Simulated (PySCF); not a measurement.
PySCF job for C4H10Be, SMILES [CH2](C)[Be][CH2]C, PBE0/def2-TZVP. Geometry: B3LYP-D3(BJ)/def2-SVP. The isomer is the one that the SMILES or the coordinates give; other isomers of the formula were not compared. One conformer was computed; it need not be the lowest.

```python
import numpy as np
from pyscf import gto, scf, dft, lo
from pyscf.data import radii
from pyscf.prop.polarizability import rks as pol

mol = gto.M(
    atom='''
    Be   -0.00000000    0.00000000    0.21080240
    C     0.61631736    1.56786275    0.21245723
    C    -0.33331572    2.69768573   -0.23776540
    H     0.99607934    1.79379353    1.23013152
    H     1.52596637    1.58128430   -0.42297441
    H    -0.69288319    2.54441838   -1.26947873
    H    -1.22824431    2.76134794    0.40434822
    H     0.14962789    3.69000423   -0.21178238
    C    -0.61631736   -1.56786275    0.21245723
    C     0.33331573   -2.69768573   -0.23776540
    H    -0.99607934   -1.79379353    1.23013151
    H    -1.52596637   -1.58128431   -0.42297442
    H     0.69288320   -2.54441838   -1.26947872
    H     1.22824431   -2.76134795    0.40434823
    H    -0.14962789   -3.69000424   -0.21178238
    ''',
    basis='def2-TZVP',
    charge=0,
    spin=0,
    symmetry=True,
    max_memory=1600,
    verbose=4,
)
mf = dft.RKS(mol, xc='pbe0').density_fit(auxbasis='def2-universal-jkfit')
mf.grids.level = 3
mf.conv_tol = 1e-10
mf.max_cycle = 100
mf.kernel()
mf.analyze()

# [left out here: the lines that compute and print the populations, bond orders and multipoles]
```

Log of the run:

```
PySCF version 2.14.0

[INPUT] verbose = 4
[INPUT] num. atoms = 15
[INPUT] num. electrons = 38
[INPUT] charge = 0
[INPUT] spin (= nelec alpha-beta = 2S) = 0
[INPUT] symmetry True subgroup None
[INPUT] Mole.unit = angstrom
[INPUT] Symbol           X                Y                Z      unit          X                Y                Z       unit  Magmom
[INPUT]  1 Be     0.000000000000   0.000000000000   0.210802400000 AA    0.000000000000   0.000000000000   0.398358802401 Bohr   0.0
[INPUT]  2 C      0.616317360000   1.567862750000   0.212457230000 AA    1.164671016215   2.962831198407   0.401485977884 Bohr   0.0
[INPUT]  3 C     -0.333315720000   2.697685730000  -0.237765400000 AA   -0.629875423812   5.097887199847  -0.449311487898 Bohr   0.0
[INPUT]  4 H      0.996079340000   1.793793530000   1.230131520000 AA    1.882317150938   3.389778495717   2.324611669995 Bohr   0.0
[INPUT]  5 H      1.525966370000   1.581284300000  -0.422974410000 AA    2.883658514597   2.988194252075  -0.799305792599 Bohr   0.0
[INPUT]  6 H     -0.692883190000   2.544418380000  -1.269478730000 AA   -1.309359465415   4.808253884510  -2.398967120661 Bohr   0.0
[INPUT]  7 H     -1.228244310000   2.761347940000   0.404348220000 AA   -2.321045359955   5.218191341232   0.764107394755 Bohr   0.0
[INPUT]  8 H      0.149627890000   3.690004230000  -0.211782380000 AA    0.282755732697   6.973097393187  -0.400210696209 Bohr   0.0
[INPUT]  9 C     -0.616317360000  -1.567862750000   0.212457230000 AA   -1.164671016215  -2.962831198407   0.401485977884 Bohr   0.0
[INPUT] 10 C      0.333315730000  -2.697685730000  -0.237765400000 AA    0.629875442709  -5.097887199847  -0.449311487898 Bohr   0.0
[INPUT] 11 H     -0.996079340000  -1.793793530000   1.230131510000 AA   -1.882317150938  -3.389778495717   2.324611651098 Bohr   0.0
[INPUT] 12 H     -1.525966370000  -1.581284310000  -0.422974420000 AA   -2.883658514597  -2.988194270972  -0.799305811497 Bohr   0.0
[INPUT] 13 H      0.692883200000  -2.544418380000  -1.269478720000 AA    1.309359484312  -4.808253884510  -2.398967101763 Bohr   0.0
[INPUT] 14 H      1.228244310000  -2.761347950000   0.404348230000 AA    2.321045359955  -5.218191360129   0.764107413653 Bohr   0.0
[INPUT] 15 H     -0.149627890000  -3.690004240000  -0.211782380000 AA   -0.282755732697  -6.973097412084  -0.400210696209 Bohr   0.0

nuclear repulsion = 138.52278449686
point group symmetry = C2
symmetry origin: [ 3.48107444e-09 -1.49188916e-09 -1.46081977e-18]
symmetry axis x: [1.00000000e+00 9.36285072e-11 2.14814780e-09]
symmetry axis y: [ 9.36285070e-11 -1.00000000e+00  9.70073349e-11]
symmetry axis z: [-2.14814780e-09  9.70071771e-11  1.00000000e+00]
num. orbitals of irrep A = 103
num. orbitals of irrep B = 100
number of shells = 93
number of NR pGTOs = 292
number of NR cGTOs = 203
basis = def2-TZVP
ecp = {}


[settings echo left out]
init E= -173.010132238519
HOMO (B) = -0.329613505481237  LUMO (B) = -0.0528797236389273  gap/eV = 7.53031
cycle= 1 E= -172.941743089511  delta_E= 0.0684  |g|= 0.509  |ddm|= 2.76
HOMO (B) = -0.191602398866859  LUMO (A) = 0.0209254770086353  gap/eV = 5.78318
cycle= 2 E= -172.915998066029  delta_E= 0.0257  |g|=  0.6  |ddm|= 0.94
HOMO (B) = -0.269916819591035  LUMO (A) = 0.0039402903086625  gap/eV = 7.45203
cycle= 3 E= -173.011959535659  delta_E= -0.096  |g|= 0.0254  |ddm|= 0.478
HOMO (B) = -0.271491958567388  LUMO (A) = 0.00377587939067325  gap/eV = 7.49042
cycle= 4 E= -173.012109290974  delta_E= -0.00015  |g|= 0.0071  |ddm|= 0.0249
HOMO (B) = -0.270789337092012  LUMO (A) = 0.00398760801342313  gap/eV = 7.47706
cycle= 5 E= -173.012121448967  delta_E= -1.22e-05  |g|= 0.00249  |ddm|= 0.00808
HOMO (B) = -0.270987317485393  LUMO (A) = 0.00393412174140373  gap/eV = 7.48099
cycle= 6 E= -173.012123024233  delta_E= -1.58e-06  |g|= 0.000555  |ddm|= 0.00191
HOMO (B) = -0.270985570733444  LUMO (A) = 0.00393038988418049  gap/eV = 7.48084
cycle= 7 E= -173.012123094295  delta_E= -7.01e-08  |g|= 0.000137  |ddm|= 0.000502
HOMO (B) = -0.270977793034749  LUMO (A) = 0.00393538429214679  gap/eV = 7.48077
cycle= 8 E= -173.012123099895  delta_E= -5.6e-09  |g|= 1.11e-05  |ddm|= 0.000122
HOMO (B) = -0.270976955198211  LUMO (A) = 0.00393586474515928  gap/eV = 7.48076
cycle= 9 E= -173.012123099942  delta_E= -4.64e-11  |g|= 1.83e-06  |ddm|= 1.9e-05
HOMO (B) = -0.270977177191288  LUMO (A) = 0.00393572557705468  gap/eV = 7.48076
Extra cycle  E= -173.012123099943  delta_E= -1.36e-12  |g|= 9.21e-07  |ddm|= 3.16e-06
converged SCF energy = -173.012123099943
**** SCF Summaries ****
Total Energy =                        -173.012123099943153
Nuclear Repulsion Energy =             138.522784496859572
One-electron Energy =                 -505.335010791094589
Two-electron Energy =                  193.800103194291864
Two-electron Coulomb Energy =          221.894700683968011
DFT Exchange-Correlation Energy =      -28.094597489676143
HOMO-LUMO gap [eV] =                     7.480761119108090
Wave-function symmetry = A
[...]
pop of  2 C 4s            0.00106
pop of  2 C 5s            0.00003
pop of  2 C 2px           1.08746
pop of  2 C 2py           1.07664
pop of  2 C 2pz           1.11341
pop of  2 C 3px           0.00164
pop of  2 C 3py           0.00138
pop of  2 C 3pz           0.00161
pop of  2 C 4px           0.00023
pop of  2 C 4py           0.00047
pop of  2 C 4pz           0.00014
pop of  2 C 3dxy          0.00087
pop of  2 C 3dyz          0.00024
pop of  2 C 3dz^2         0.00093
pop of  2 C 3dxz          0.00106
pop of  2 C 3dx2-y2       0.00100
pop of  2 C 4dxy          0.00014
pop of  2 C 4dyz          0.00003
pop of  2 C 4dz^2         0.00020
pop of  2 C 4dxz          0.00019
pop of  2 C 4dx2-y2       0.00013
pop of  2 C 4f-3          0.00005
pop of  2 C 4f-2          0.00009
pop of  2 C 4f-1          0.00012
pop of  2 C 4f+0          0.00041
pop of  2 C 4f+1          0.00048
pop of  2 C 4f+2          0.00012
pop of  2 C 4f+3          0.00072
pop of  3 H 1s            0.88849
pop of  3 H 2s            0.00306
pop of  3 H 3s            0.00182
pop of  3 H 2px           0.00015
pop of  3 H 2py           0.00018
pop of  3 H 2pz           0.00050
pop of  4 H 1s            0.88865
pop of  4 H 2s            0.00304
pop of  4 H 3s            0.00182
pop of  4 H 2px           0.00042
pop of  4 H 2py           0.00017
pop of  4 H 2pz           0.00024
pop of  5 H 1s            0.88873
pop of  5 H 2s            0.00343
pop of  5 H 3s            0.00199
pop of  5 H 2px           0.00014
pop of  5 H 2py           0.00006
pop of  5 H 2pz           0.00063
pop of  6 H 1s            0.88869
pop of  6 H 2s            0.00344
pop of  6 H 3s            0.00199
pop of  6 H 2px           0.00048
pop of  6 H 2py           0.00006
pop of  6 H 2pz           0.00028
pop of  7 H 1s            0.88852
pop of  7 H 2s            0.00373
pop of  7 H 3s            0.00216
pop of  7 H 2px           0.00023
pop of  7 H 2py           0.00054
pop of  7 H 2pz           0.00005
pop of  8 C 1s            1.99991
pop of  8 C 2s            1.15334
pop of  8 C 3s            0.00358
pop of  8 C 4s            0.00438
pop of  8 C 5s            0.00066
pop of  8 C 2px           1.15047
pop of  8 C 2py           1.34618
pop of  8 C 2pz           1.11509
pop of  8 C 3px           0.00248
pop of  8 C 3py           0.00689
pop of  8 C 3pz           0.00089
pop of  8 C 4px           0.00086
pop of  8 C 4py           0.00417
pop of  8 C 4pz           0.00021
pop of  8 C 3dxy          0.00243
pop of  8 C 3dyz          0.00029
pop of  8 C 3dz^2         0.00211
pop of  8 C 3dxz          0.00071
pop of  8 C 3dx2-y2       0.00322
pop of  8 C 4dxy          0.00070
pop of  8 C 4dyz          0.00044
pop of  8 C 4dz^2         0.00039
pop of  8 C 4dxz          0.00031
pop of  8 C 4dx2-y2       0.00091
pop of  8 C 4f-3          0.00019
pop of  8 C 4f-2          0.00008
pop of  8 C 4f-1          0.00038
pop of  8 C 4f+0          0.00036
pop of  8 C 4f+1          0.00044
pop of  8 C 4f+2          0.00013
pop of  8 C 4f+3          0.00079
pop of  9 C 1s            1.99991
pop of  9 C 2s            1.03472
pop of  9 C 3s            0.00221
pop of  9 C 4s            0.00106
pop of  9 C 5s            0.00003
pop of  9 C 2px           1.08746
pop of  9 C 2py           1.07664
pop of  9 C 2pz           1.11341
pop of  9 C 3px           0.00164
pop of  9 C 3py           0.00138
pop of  9 C 3pz           0.00161
pop of  9 C 4px           0.00023
pop of  9 C 4py           0.00047
pop of  9 C 4pz           0.00014
pop of  9 C 3dxy          0.00087
pop of  9 C 3dyz          0.00024
pop of  9 C 3dz^2         0.00093
pop of  9 C 3dxz          0.00106
pop of  9 C 3dx2-y2       0.00100
pop of  9 C 4dxy          0.00014
pop of  9 C 4dyz          0.00003
pop of  9 C 4dz^2         0.00020
pop of  9 C 4dxz          0.00019
pop of  9 C 4dx2-y2       0.00013
pop of  9 C 4f-3          0.00005
pop of  9 C 4f-2          0.00009
pop of  9 C 4f-1          0.00012
pop of  9 C 4f+0          0.00041
pop of  9 C 4f+1          0.00048
pop of  9 C 4f+2          0.00012
pop of  9 C 4f+3          0.00072
pop of  10 H 1s           0.88849
pop of  10 H 2s           0.00306
pop of  10 H 3s           0.00182
pop of  10 H 2px          0.00015
pop of  10 H 2py          0.00018
pop of  10 H 2pz          0.00050
pop of  11 H 1s           0.88865
pop of  11 H 2s           0.00304
pop of  11 H 3s           0.00182
pop of  11 H 2px          0.00042
pop of  11 H 2py          0.00017
pop of  11 H 2pz          0.00024
pop of  12 H 1s           0.88873
pop of  12 H 2s           0.00343
pop of  12 H 3s           0.00199
pop of  12 H 2px          0.00014
pop of  12 H 2py          0.00006
pop of  12 H 2pz          0.00063
pop of  13 H 1s           0.88869
pop of  13 H 2s           0.00344
pop of  13 H 3s           0.00199
pop of  13 H 2px          0.00048
pop of  13 H 2py          0.00006
pop of  13 H 2pz          0.00028
pop of  14 H 1s           0.88852
pop of  14 H 2s           0.00373
pop of  14 H 3s           0.00216
pop of  14 H 2px          0.00023
pop of  14 H 2py          0.00054
pop of  14 H 2pz          0.00005
 [note: PySCF takes these on meta-Lowdin orbitals]
 ** Mulliken atomic charges  **
charge of    0Be =      1.20870
charge of    1C =     -0.80299
charge of    2C =     -0.32767
charge of    3H =      0.10580
charge of    4H =      0.10566
charge of    5H =      0.10503
charge of    6H =      0.10506
charge of    7H =      0.10477
charge of    8C =     -0.80299
charge of    9C =     -0.32767
charge of   10H =      0.10580
charge of   11H =      0.10566
charge of   12H =      0.10503
charge of   13H =      0.10506
charge of   14H =      0.10477
Dipole moment(X, Y, Z, Debye): -0.00000, -0.00000,  0.07977
Mulliken charges [ 0.1979 -0.2702 -0.39    0.1021  0.1041  0.1175  0.1177  0.1198 -0.2702
 -0.39    0.1021  0.1041  0.1175  0.1177  0.1198] spin [0. 0. 0. 0. 0. 0. 0. 0. 0. 0. 0. 0. 0. 0. 0.]
lowdin charges [ 0.2337 -0.4255 -0.3426  0.1484  0.1489  0.12    0.12    0.1139 -0.4255
 -0.3426  0.1484  0.1489  0.12    0.12    0.1139] spin [0. 0. 0. 0. 0. 0. 0. 0. 0. 0. 0. 0. 0. 0. 0.]
meta_lowdin charges [ 1.2087 -0.803  -0.3277  0.1058  0.1057  0.105   0.1051  0.1048 -0.803
 -0.3277  0.1058  0.1057  0.105   0.1051  0.1048] spin [0. 0. 0. 0. 0. 0. 0. 0. 0. 0. 0. 0. 0. 0. 0.]
IAO charges [ 1.3668 -0.9312 -0.4139  0.132   0.1318  0.1331  0.1331  0.1318 -0.9312
 -0.4139  0.132   0.1318  0.1331  0.1331  0.1318] spin [0. 0. 0. 0. 0. 0. 0. 0. 0. 0. 0. 0. 0. 0. 0.]
bond order Be1-C2: Mayer 1.045, Wiberg (Lowdin) 1.023
bond order Be1-C3: Mayer 0.040, Wiberg (Lowdin) 0.167
bond order C2-C3: Mayer 0.996, Wiberg (Lowdin) 1.326
bond order Be1-H4: Mayer 0.032, Wiberg (Lowdin) 0.106
bond order C2-H4: Mayer 0.934, Wiberg (Lowdin) 0.839
bond order Be1-H5: Mayer 0.034, Wiberg (Lowdin) 0.107
bond order C2-H5: Mayer 0.932, Wiberg (Lowdin) 0.838
bond order C3-H6: Mayer 0.972, Wiberg (Lowdin) 0.910
bond order C3-H7: Mayer 0.972, Wiberg (Lowdin) 0.910
bond order C3-H8: Mayer 0.970, Wiberg (Lowdin) 0.914
bond order Be1-C9: Mayer 1.045, Wiberg (Lowdin) 1.023
bond order C2-C9: Mayer 0.109, Wiberg (Lowdin) 0.077
bond order Be1-C10: Mayer 0.040, Wiberg (Lowdin) 0.167
bond order C9-C10: Mayer 0.996, Wiberg (Lowdin) 1.326
bond order Be1-H11: Mayer 0.032, Wiberg (Lowdin) 0.106
bond order C9-H11: Mayer 0.934, Wiberg (Lowdin) 0.839
bond order Be1-H12: Mayer 0.034, Wiberg (Lowdin) 0.107
bond order C9-H12: Mayer 0.932, Wiberg (Lowdin) 0.838
bond order C10-H13: Mayer 0.972, Wiberg (Lowdin) 0.910
bond order C10-H14: Mayer 0.972, Wiberg (Lowdin) 0.910
bond order C10-H15: Mayer 0.970, Wiberg (Lowdin) 0.914
dipole / D [-0.     -0.      0.0798] traceless quadrupole (Buckingham) / D A [[ 1.3933 -0.718   0.    ]
 [-0.718  -4.2645  0.    ]
 [ 0.      0.      2.8712]]
ESP charges [ 0.2185  0.0351 -0.2644 -0.0265 -0.0202  0.0565  0.0534  0.0568  0.0351
 -0.2644 -0.0265 -0.0202  0.0565  0.0534  0.0568]
Isotropic polarizability 64.1113606384
Polarizability anisotropy 16.431945244
 [note: in bohr^3; PySCF takes this anisotropy from the diagonal elements alone, leaving out xy = -1.664, so the full anisotropy is slightly larger]
```

Self-consistency was reached.
